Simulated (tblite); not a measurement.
Species: C6H9O (doublet state).
Numbering: `[H]/[C:1]=[CH:2]\[C:3](=[O:4])[CH2:5][CH2:6][CH3:7]` (hydrogens: H8 on C1; H9 on C2; H10, H11 on C5; H12, H13 on C6; H14, H15, H16 on C7)

Structure used (GFN2-xTB), in Å, numbered top down from 1:
```
atom  x, y, z in Å
C1     3.657    0.375   -0.459
C2     2.437   -0.058   -0.519
C3     1.242    0.655    0.069
O4     1.314    1.697    0.662
C5    -0.049   -0.092   -0.177
C6    -1.254    0.615    0.437
C7    -2.542   -0.156    0.179
H8     4.143    1.230   -0.047
H9     2.185   -0.989   -1.011
H10    0.055   -1.099    0.238
H11   -0.177   -0.197   -1.258
H12   -1.330    1.619    0.017
H13   -1.092    0.722    1.511
H14   -3.387    0.362    0.626
H15   -2.486   -1.154    0.609
H16   -2.725   -0.252   -0.889
```

Computed with GFN2-xTB (tblite): harmonic, unscaled wavenumbers at the GFN2-xTB geometry, gas phase. The method is semi-empirical: single wavenumbers can be off by several per cent or more. One conformer, not necessarily the lowest. Open shells enter through the occupations alone, without spin polarisation, and single modes of such species can be off by tens of per cent.

Harmonic wavenumbers (cm⁻¹): 33.7, 67.0, 104.3, 140.9, 231.5, 284.6, 329.8, 401.7, 448.1, 612.6, 638.3, 777.0, 793.5, 879.0, 888.2, 924.9, 940.8, 1028.4, 1056.3, 1094.6, 1135.2, 1213.4, 1219.4, 1264.9, 1266.9, 1348.0, 1417.0, 1435.6, 1493.8, 1504.0, 1504.6, 1668.5, 1774.7, 2948.6, 2964.4, 2988.6, 3002.1, 3022.7, 3029.5, 3033.2, 3046.8, 3177.9.

A = 8127, B = 1258, C = 1112 MHz; mass 97.065 u (most abundant isotopes); point group Cs, symmetry number 1; spin multiplicity 2.

Task: Zero-point energy?

Result: Half the sum of the wavenumbers: 28568 cm⁻¹ = 81.68 kcal/mol.

Task: Give the ideal-gas entropy at 400 K and 1 bar in the rigid-rotor, harmonic-oscillator model (classical rotation).

Result: Translation 41.12, rotation 28.61, vibration 32.75, spin (R ln 2) 1.38: S = 103.9 cal/(mol K).

Task: And Cp and H(400 K) − H(0)?

Result: Cp = 39.44 cal/(mol K), of which vibrations give 31.49 (their classical limit is 42 R = 83.5); H(400 K) − H(0) = 9.65 kcal/mol without the zero-point energy, 6.47 from vibrations.

Task: How do the functions run with temperature in this model?

Result: 
```json
{"T (K)": "150", "S (cal/(mol K))": "76.2", "Cp (cal/(mol K))": "20.5", "H − H(0) (kcal/mol)": "2.21", "G − H(0) (kcal/mol)": "-9.22", "ln q(vib)": "3.06"}
{"T (K)": "250", "S (cal/(mol K))": "88.3", "Cp (cal/(mol K))": "27.7", "H − H(0) (kcal/mol)": "4.61", "G − H(0) (kcal/mol)": "-17.46", "ln q(vib)": "5.24"}
{"T (K)": "298.15", "S (cal/(mol K))": "93.5", "Cp (cal/(mol K))": "31.5", "H − H(0) (kcal/mol)": "6.04", "G − H(0) (kcal/mol)": "-21.83", "ln q(vib)": "6.25"}
{"T (K)": "600", "S (cal/(mol K))": "122.4", "Cp (cal/(mol K))": "52.2", "H − H(0) (kcal/mol)": "18.89", "G − H(0) (kcal/mol)": "-54.56", "ln q(vib)": "12.35"}
{"T (K)": "900", "S (cal/(mol K))": "146.1", "Cp (cal/(mol K))": "64.8", "H − H(0) (kcal/mol)": "36.58", "G − H(0) (kcal/mol)": "-94.95", "ln q(vib)": "18.06"}
```

q(vib) and H(0) count from the zero-point level.

Task: Blend soft modes into free rotors: weight 1/[1 + (100 cm⁻¹/ν̃)⁴] for the oscillator and the rest for a rotor with moment μB/(μ + B), μ = h/(8π²ν), B = 10⁻⁴⁴ kg m². What vibrational entropy results?

Result: 29.27 cal/(mol K) in place of 32.75, which changes −T·S at 400 K by +1.39 kcal/mol.

Task: What must be added to the electronic energy to get the Gibbs energy at 400 K and 1 bar?

Result: ZPE + [H(400 K) − H(0)] − T·S = 81.68 + 9.65 − 41.54 = 49.79 kcal/mol.

Task: Which modes carry the vibrational entropy at 400 K?

Result: 33.7 cm⁻¹: 6.18; 67.0 cm⁻¹: 4.82; 104.3 cm⁻¹: 3.95; 140.9 cm⁻¹: 3.36; 231.5 cm⁻¹: 2.41; 284.6 cm⁻¹: 2.03 cal/(mol K); the other 36 give 10.01 together.

Hindered rotation and anharmonicity are outside this model. Other conformers, if any are populated, would add a mixing term that is left out.

Timing: the GFN2-xTB harmonic vibrations run behind this (16 atoms in its input) took 0.33 s (wall time) on one thread of Arm Neoverse V2. The host was shared, so the time is rough.
